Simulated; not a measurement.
All-electron atom: Ba IV in [Kr] 4d9.5 5s2 5p5 6p0.5 (fractional occupations, a model configuration). Method: Dirac Kohn-Sham, PBE, spin-unpolarised, spherical densities, point nucleus; open shells fill j = l - 1/2 first; computed with a radial shooting solver on a logarithmic mesh with Libxc functionals.

Radial electron density D(r) = 4 pi r^2 rho(r):

```
   r/bohr * D(r) (the largest magnitude, 95, reaches the edge; | marks zero)
 0.001217 | *
 0.001417 |  *
 0.001649 |  *
  0.00192 |   *
 0.002217 |    *
 0.002581 |      *
 0.003005 |       *
 0.003498 |          *
 0.004072 |            *
 0.004741 |               *
 0.005519 |                  *
 0.006425 |                      *
  0.00748 |                          *
 0.008708 |                              *
  0.01006 |                                  *
  0.01171 |                                     *
  0.01363 |                                        *
  0.01587 |                                          *
  0.01847 |                                          *
   0.0215 |                                         *
  0.02503 |                                        *
  0.02914 |                                      *
  0.03393 |                                     *
   0.0395 |                                     *
  0.04598 |                                        *
   0.0531 |                                             *
  0.06182 |                                                  *
  0.07197 |                                                      *
  0.08378 |                                                      *
  0.09754 |                                                   *
   0.1136 |                                             *
   0.1322 |                                        *
   0.1539 |                                       *
   0.1792 |                                          *
   0.2086 |                                              *
   0.2409 |                                              *
   0.2804 |                                        *
   0.3264 |                             *
     0.38 |                    *
   0.4424 |               *
    0.515 |                *
   0.5996 |                  *
    0.698 |                 *
   0.8126 |             *
    0.946 |         *
    1.101 |     *
    1.272 |    *
    1.481 |   *
    1.724 |  *
    2.007 | *
    2.336 |*
     2.72 |*
    3.166 *
    3.686 *
    4.291 *
    4.995 *
    5.769 *
    6.716 *
    7.819 *
    9.102 *
```

D(r) has 4 maxima, at r = 0.0179, 0.0792, 0.224, 0.624 bohr, and minima at 0.0348, 0.148, 0.460 bohr, inside which lie 2.01, 11.20, 28.92 electrons.

Timing: the calculation behind this took 0.15 s of wall time on one thread of Arm Neoverse V2. The host was shared with other jobs.
